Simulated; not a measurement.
Ac52+, configuration [Kr] 4d1 (the NIST ground configuration). All-electron calculation, non-relativistic Kohn-Sham, TPSS, spin-polarised, spherical densities, point nucleus; open shells are filled with parallel spins first (spin-orbit coupling, left out, can overturn this in heavy ions); meta-GGA in the generalised Kohn-Sham scheme; relativity is left out, which matters for an element this heavy. Program: a radial shooting solver on a logarithmic mesh with Libxc functionals.

Radial electron density D(r) = 4 pi r^2 rho(r):

```
   r/bohr * D(r) (the largest magnitude, 161, reaches the edge; | marks zero)
0.0007179 |*
0.0009127 | *
  0.00116 | *
 0.001475 |   *
 0.001875 |    *
 0.002365 |       *
 0.003006 |           *
 0.003821 |               *
 0.004858 |                     *
 0.006176 |                           *
 0.007851 |                                 *
 0.009981 |                                     *
  0.01269 |                                      *
  0.01613 |                                     *
   0.0205 |                                    *
  0.02586 |                                     *
  0.03287 |                                           *
  0.04179 |                                                   *
  0.05312 |                                                      *
  0.06753 |                                                *
  0.08585 |                                           *
   0.1091 |                                              *
   0.1387 |                                                 *
   0.1764 |                                    *
   0.2242 |                   *
    0.285 |              *
   0.3595 |            *
    0.457 |     *
   0.5809 |*
   0.7385 *
   0.9388 *
```

D(r) has 3 maxima, at r = 0.0128, 0.0506, 0.130 bohr, and minima at 0.0217, 0.0886 bohr, inside which lie 1.91, 11.33 electrons.

The run behind this took 0.13 s on one thread (processor not recorded).
